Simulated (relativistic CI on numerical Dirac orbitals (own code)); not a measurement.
**One change at a time: Cf⁹⁷⁺**

Base calculation: Dirac-Coulomb-Breit CI, KLI orbitals optimised for each configuration, model QED (radiative potential, 1s self-energy scaled to tabulated hydrogen-like ionisation energies).

Configuration list: 1s, 2s, 2p, 3s, 3p, 3d, 4s, 4p, 4d, 4f, 5s, 5p, 5d, 5f, 5g, 6s, 6p, 6d. Levels of other configurations are missing.

Variants: (1) QED terms removed; (2) non-relativistic limit. Shifts of the energy above 1s 2S_1/2, in eV, for the lowest level and the first level of each name with at least 55 % of one term (blank where a level changes its place among those of its configuration and J or its character, or is not in the variant):

```csv
Level,Base,Δ(1),Δ(2)
1s 2S_1/2,0,0,0
2p 2P°_1/2,113129,+316,-15147
2s 2S_1/2,113242,+266,-15258
2p 2P°_3/2,119356,+317,-21374
3p 2P°_1/2,136087,+328,-19957
3s 2S_1/2,136120,+313,-19989
3d 2D_3/2,137941,+332,-21811
3p 2P°_3/2,137945,+328,-21815
3d 2D_5/2,138394,+331,-22264
4p 2P°_1/2,143837,+331,-21355
4s 2S_1/2,143851,+324,-21369
4d 2D_3/2,144608,+332,-22126
4p 2P°_3/2,144609,+330,-22127
4f 2F°_5/2,144800,+332,-22319
4d 2D_5/2,144801,+332,-22319
4f 2F°_7/2,144891,+332,-22409
5p 2P°_1/2,147309,+331,-21887
5s 2S_1/2,147316,+328,-21894
5d 2D_3/2,147698,+332,-22276
5p 2P°_3/2,147698,+331,-22276
5f 2F°_5/2,147797,+332,-22375
5d 2D_5/2,147797,+332,-22375
```

Time and hardware: 3 timed runs behind this needed 0.2 to 1.4 s of wall time each, on one thread (processor not recorded).
